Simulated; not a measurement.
Reactions of ClF₂GeH, SMILES `[F][GeH]([F])[Cl]`.

Isolated molecules relaxed with PBE0-D4/def2-TZVP; ΔE leaves out vibrations. CCSD(T)/CBS is the MP2 limit (def2-TZVPP, def2-QZVPP) plus CCSD(T) − MP2 in def2-TZVPP, frozen cores. This one scheme is used for every species. DFT in def2-TZVPP. No spin–orbit coupling; open shells (•) take unrestricted orbitals. def2 core potentials past Kr. For Br, Ga, Ge, In outer-core shells are correlated without core-valence functions, which leaves a few kJ/mol of doubt a bond. Scalar relativity is left out up to krypton. Each species was taken in one conformer, which may not be the lowest.

```tsv
reaction	r2SCAN-D4 (kJ/mol)
`[F][GeH]([F])[Cl]` + `C[SiH2]Br` → `[CH3][Ge]([F])([F])[Cl]` + `[SiH3]Br`	-3
`[F][GeH]([F])[Cl]` + CH₃OH → `C[O][GeH]([F])[Cl]` + H–F	29
`[F][GeH]([F])[Cl]` + `CCO[Si](O)(O)O` → `CC[O][GeH]([F])[F]` + `O[Si](O)(O)Cl`	42
`[F][GeH]([F])[Cl]` + `C#CC#N` → `C#[C][Ge]([F])([F])[Cl]` + `C#N`	-1
`[F][GeH]([F])[Cl]` + `FBO[SiH3]` → `[F][GeH]([Cl])[O][SiH3]` + `FBF`	0
`[F][GeH]([F])[Cl]` + `[CH3][In]([NH2])[O][SiH3]` → `[F][GeH]([F])[O][SiH3]` + `[CH3][In]([NH2])[Cl]`	-58
`[F][GeH]([F])[Cl]` + `FC([SiH3])(Cl)Br` → `[F][GeH]([Cl])[Br]` + `FC(F)([SiH3])Cl`	-26
`[F][GeH]([F])[Cl]` + `C[CH2][Ga]([F])[F]` → `C[CH2][GeH]([F])[Cl]` + `[F][Ga]([F])[F]`	6
`[F][GeH]([F])[Cl]` + `FC[SiH](F)S` → `[F][Ge]([F])([SH])[Cl]` + `FC[SiH2]F`	27
`[F][GeH]([F])[Cl]` + `[CH3]`• → `[F][Ge]([F])[Cl]`• + CH₄	-97
```

Question: Give the CCSD(T)/CBS values in the same order. (An estimate is asked.)

Answer: the program gave: -7, 19, 41, -25, -6, -58, -16, 5, 26, -86 kJ/mol.

Largest T1 diagnostic: 0.015, for `[F][Ga]([F])[F]`.

Wall-clock times of runs on species here (2 to 15 atoms): PBE0-D4/def2-TZVPP single point (31 runs), 0.15 to 17 s each on 2 to 4 threads, plus one NVIDIA H100 GPU for 3 of the runs; PBE0-D4/def2-TZVP vibrational analysis (26 runs), 1.2 s to 2.7 min each on 2 to 4 threads, plus one NVIDIA H100 GPU for 2 of the runs. They ran on various AMD EPYC and Arm Neoverse processors (where recorded). Some hosts and some GPUs were shared, and the program was a development build.
